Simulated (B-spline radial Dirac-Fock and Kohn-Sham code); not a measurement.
# Fr³³⁺: eigenvalues, ΔSCF and the reference

System: the Fr³³⁺ ion, [Kr] 4d10 4f8.

The density-functional columns are spherical, spin-unpolarised Dirac-Kohn-Sham results without Breit or QED terms: −ε is minus the orbital energy of the initial state and ΔSCF the difference of two total energies. The reference in the last column comes from ΔSCF Dirac-Fock with Breit, self-energy and vacuum polarisation, finite nucleus, configuration average. All numbers are from a radial atomic solver, in eV; a selection of levels is shown. The Kohn-Sham columns are given as differences from the reference. For the 1s level of heavy atoms much of the gap between ΔSCF and the reference is the Breit and QED part, -605.6 eV here; for other levels the error of the functional can be larger.

```
     level  LDA −ε − DF  LDA ΔSCF − DF  Dirac-Fock
    K (1s)       -126.5         +598.2    102307.3
   L1 (2s)       -199.7          -45.7     19813.5
L2 (2p1/2)       -135.3          +59.5     19075.5
L3 (2p3/2)       -165.9           -5.9     16199.0
   M1 (3s)       -121.9          -63.1      5806.9
M2 (3p1/2)        -99.5          -37.1      5476.5
M3 (3p3/2)        -99.5          -43.1      4812.8
M4 (3d3/2)        -76.0          -11.0      4286.8
M5 (3d5/2)        -78.4          -15.4      4150.5
   N1 (4s)        -66.5          -34.8      2224.8
N2 (4p1/2)        -56.0          -24.0      2076.9
N3 (4p3/2)        -55.5          -25.7      1893.0
N4 (4d3/2)        -38.9           -8.6      1653.8
N5 (4d5/2)        -39.2           -9.5      1618.2
 N6,7 (4f)        -29.4           +1.8      1318.1
```

Values without a named source are computed, but for edge energies of neutral atoms, which are taken from tables.
